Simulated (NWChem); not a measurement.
|  | SMILES | formula | geometry optimised at |
|---|---|---|---|
| A | [Ge]([Cl])[F] | GeClF, singlet | PBE-D3(BJ)/def2-SVP |
| B | [AsH3] | AsH3 | PBE0/def2-SVP |
| C | C#C[C@H](N)[SiH3] | C3H7NSi | PBE-D3(BJ)/def2-SVP |
| D | O=C(C=C(O)C(F)(F)F)C(F)(F)F | C5H2F6O2 | PBE0/def2-SVP |

### Question
Rank by dipole moment, lowest first, as NWChem gives it at PBE/6-31G*. Flexible species stand in one conformer each, which need not be the lowest.

### Answer
B (0.67 D), C (1.20 D), A (2.13 D), D (4.29 D)
